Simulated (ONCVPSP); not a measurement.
Pseudopotential generation for Tc (Z = 43): ONCV, PBE, fully relativistic.

* Element: Tc
* Generator: ONCVPSP 4.0.1
* Type: optimised norm-conserving Vanderbilt (ONCV)
* Functional: PBE
* Relativity: fully relativistic
* Frozen core: [Ar] 3d10 4s2
* Valence charge: 13
* Reference configuration: 4p6 4d5 5s2
* Partial waves: 5s: rc 2.10 bohr, ncon 4, nbas 9, qcut 3.8 1/bohr, 2 projectors, debl 2.3 Ha; 4p: rc 1.95 bohr, ncon 5, nbas 8, qcut 6.1 1/bohr, 2 projectors, debl 3.9 Ha; 4d: rc 1.85 bohr, ncon 4, nbas 8, qcut 8.2 1/bohr, 2 projectors, debl 0.7 Ha
* Local potential: polynomial inside 1.20 bohr (lpopt 5, dvloc0 0 Ha)
* Core correction: none

Open shells are filled in proportion to 2j + 1.

All-electron outer shells of the reference configuration (PBE, scalar-relativistic, ld1.x):

```json
{"shell": "4s", "level (eV)": "-73.38", "outermost node (bohr)": "0.50", "outermost maximum (bohr)": "0.95"}
{"shell": "4p", "level (eV)": "-45.34", "outermost node (bohr)": "0.51", "outermost maximum (bohr)": "1.03"}
{"shell": "4d", "level (eV)": "-6.66", "outermost node (bohr)": "0.50", "outermost maximum (bohr)": "1.27"}
{"shell": "5s", "level (eV)": "-5.04", "outermost node (bohr)": "1.28", "outermost maximum (bohr)": "2.72"}
```

Question: Is a potential produced?

Answer: No. ONCVPSP 4.0.1 stopped with "optimize: ERROR ps0norm > uunorm, code will stop": the continuity conditions at rc already need more norm inside rc than the all-electron wave has, so norm conservation cannot be met. It happened in the s channel.

Timing: the ONCVPSP run behind this lasted 0.58 s of wall time on one thread (processor not recorded).
